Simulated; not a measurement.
Reaction (cleavage of the Si–Si bond): `N[SiH]([SiH3])O[SiH3]` + `[NH2][Zn][OH]` → `[NH2][Zn][O][SiH3]` + `N[SiH2]O[SiH3]`

Computed with an electronic-structure code on PBE0-D4/def2-TZVP structures; ΔE is electronic, products minus reactants. CCSD(T)/CBS adds triple-zeta CCSD(T) − MP2 to the extrapolated MP2 energy (def2 sets, frozen cores). DFT in def2-TZVPP. B3LYP here is the variant with VWN-RPA as its local correlation; programs differ in this. Scalar relativity is left out up to krypton. Each species was taken in one conformer, which may not be the lowest.

```json
{"level": "r2SCAN-D4", "ΔE (kJ/mol)": "-107.8", "difference from CCSD(T)/CBS": "8.4"}
{"level": "B3LYP-D4", "ΔE (kJ/mol)": "-110.9", "difference from CCSD(T)/CBS": "5.3"}
{"level": "ωB97X-V", "ΔE (kJ/mol)": "-113.2", "difference from CCSD(T)/CBS": "3.0"}
{"level": "PBE", "ΔE (kJ/mol)": "-88.2", "difference from CCSD(T)/CBS": "28.0"}
{"level": "r2SCAN", "ΔE (kJ/mol)": "-109.3", "difference from CCSD(T)/CBS": "6.9"}
{"level": "PBE0", "ΔE (kJ/mol)": "-101.2", "difference from CCSD(T)/CBS": "15.0"}
{"level": "B3LYP", "ΔE (kJ/mol)": "-118.5", "difference from CCSD(T)/CBS": "-2.3"}
{"level": "HF/def2-TZVPP", "ΔE (kJ/mol)": "-155.2", "difference from CCSD(T)/CBS": "-39.0"}
{"level": "MP2/def2-TZVPP", "ΔE (kJ/mol)": "-125.4", "difference from CCSD(T)/CBS": "-9.2"}
{"level": "SCS-MP2/def2-TZVPP", "ΔE (kJ/mol)": "-131.7", "difference from CCSD(T)/CBS": "-15.5"}
{"level": "CCSD/def2-TZVPP", "ΔE (kJ/mol)": "-123.8", "difference from CCSD(T)/CBS": "-7.6"}
{"level": "CCSD(T)/def2-TZVPP", "ΔE (kJ/mol)": "-118.7", "difference from CCSD(T)/CBS": "-2.5"}
{"level": "HF/def2-QZVPP", "ΔE (kJ/mol)": "-157.4", "difference from CCSD(T)/CBS": "-41.2"}
{"level": "HF/CBS(def2)", "ΔE (kJ/mol)": "-157.7", "difference from CCSD(T)/CBS": "-41.5"}
{"level": "MP2/CBS(def2)", "ΔE (kJ/mol)": "-122.9", "difference from CCSD(T)/CBS": "-6.7"}
{"level": "CCSD/CBS(def2)", "ΔE (kJ/mol)": "-121.4", "difference from CCSD(T)/CBS": "-5.2"}
{"level": "CCSD(T)/CBS", "ΔE (kJ/mol)": "-116.2", "difference from CCSD(T)/CBS": "0"}
```

Largest T1 diagnostic among the species: 0.017.

The D4 term adds +7.7 kJ/mol with B3LYP and +4.6 kJ/mol with PBE0; it sums over pairs of atoms, weighted by their polarisabilities, and B3LYP, whose exchange is more repulsive, gets the larger term. From PBE to PBE0 (25 % exact exchange), in def2-TZVPP and without D4, ΔE moves by −13.0 kJ/mol.

Wall-clock times of runs on species here (6 to 14 atoms): PBE0-D4/def2-TZVPP single point (4 runs), 2 to 3.2 s each on 2 to 4 threads, plus one NVIDIA H100 GPU for one of the runs; r2SCAN-D4/def2-TZVPP single point (4 runs), 2.8 to 5.5 s each on 2 to 4 threads, plus one NVIDIA H100 GPU for one of the runs; CCSD(T)/def2-TZVPP single point (2 runs), 4.2 to 59 s each on 2 to 4 threads, plus one NVIDIA H100 GPU for one of the runs; PBE0-D4/def2-TZVP vibrational analysis (3 runs), 65 s to 1.9 min each on 4 threads. They ran on AMD EPYC 7R13 or Arm Neoverse V1 (where recorded). Some hosts and some GPUs were shared, and the program was a development build.
